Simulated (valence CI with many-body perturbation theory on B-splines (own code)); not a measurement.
## Valence orbitals of Ds XXIX

Calculated by valence CI with perturbative core correlation (CI+MBPT): four valence electrons over a frozen Dirac-Fock core [Xe] 4f14 5d10, radial functions for each j: 8 s, 8 p, 9 d, 9 f, 6 g, 3 h, 2 i, with the one-electron correlation potential Σ1, the two-electron term Σ2, the three-electron term Σ3, Breit, model QED; selected CI, second order for the rest, scaled by the run's own slope (own B-spline code, finite nucleus).

No measured spectrum was set against this ion. As an estimate, large intervals hold to a few tenths of a per cent, small ones and those within an open d or f shell to about a per cent. Core correlation moves these levels by up to 20000 cm⁻¹, and in measured spectra 5 to 20 % of such shifts remained as error; rates that hang on mixing are uncertain with them. The start configuration was taken from a lighter ion of the sequence.

These are the spectroscopic orbitals of the CI (the correlating ones are not listed), shaped by the core and the other valence electrons. h is the expectation value of the core's Dirac-Fock operator, without the valence repulsion; Σ1 is computed up to l = 3 at one energy for each symmetry, that of its lowest orbital but kept below the first core excitation, so for empty shells it is not the orbital's own correlation shift; Breit and QED include the response of the core.

```tsv
Orbital	h (hartree)	Σ1 (cm⁻¹)	Breit (cm⁻¹)	QED (cm⁻¹)	⟨r⟩ (bohr)
6s1/2	-30.632	-27349	6469	5191	0.8242
7s1/2	-19.497	-9089	3261	2586	1.290
8s1/2	-13.567	-4355	1786	1440	1.867
6p1/2	-28.82	-28523	9963	971	0.8485
7p1/2	-18.542	-9315	4954	481	1.335
8p1/2	-13.004	-4549	2745	277	1.923
6p3/2	-25.879	-22907	3716	988	0.9517
7p3/2	-17.041	-8268	1972	524	1.456
8p3/2	-12.12	-4167	1406	310	2.067
6d3/2	-23.162	-17655	2890	-238	1.011
7d3/2	-15.548	-7244	1584	-124	1.547
8d3/2	-11.211	-3888	967	-74.4	2.184
6d5/2	-22.665	-16023	1755	-53.9	1.036
7d5/2	-15.28	-6761	977	-26.0	1.576
8d5/2	-11.048	-3672	623	-14.8	2.218
5f5/2	-31.296	-24992	1095	-824	0.6195
6f5/2	-19.358	-12111	665	-299	1.123
5f7/2	-31.001	-23684	-390	-594	0.6283
6f7/2	-19.22	-11953	65.3	-208	1.133
5g7/2	-23.555		-1220	-365	0.6865
5g9/2	-23.52		-1757	-313	0.6896
```

Among the shells of the start configuration 5f2 6s2, Σ1 is largest in size for 6s1/2, where it is 0.41 % of h.

Lowest root of each symmetry, sizes in configuration state functions:

```
J  Parity  Roots  Reference  Variational  Second order  Change by selected CI (cm⁻¹)  Change by second order (cm⁻¹)
0    even      3         27        11599         98398                        -11017                             -5
1    even      4         50        25568        337875                         -7283                            -10
2    even      8         89        27235        439638                         -8674                            -21
3    even      5         86        24332        486697                         -7700                            -49
4    even      8         96        27125        715750                         -6884                            -29
5    even      5         72        23843        424627                         -5913                            -36
6    even      4         60        23937        353402                         -6340                            -33
7    even      3         33        23375        289530                         -6410                            -23
8    even      4         22        23456        349845                         -6502                            -11
9    even      2          7        17500        228374                         -6239                            -10
0     odd      2          9        10248        129596                         -9659                            -10
1     odd      5         26        28678        347885                         -9108                            -12
2     odd      7         36        30596        568091                         -9813                            -26
3     odd      6         38        30053        619195                        -10730                            -57
4     odd      6         37        30235        670255                         -6922                            -41
5     odd      6         32        30318        654857                         -8356                            -42
6     odd      4         22        29042        589668                         -7156                            -36
7     odd      3         13        30067        551658                         -7744                            -25
8     odd      2          6        25610        380030                         -8417                            -22
```

Time and hardware: the run behind this took 8.1 min on one thread of Intel Xeon at 2.3 GHz. The host was shared with other jobs.
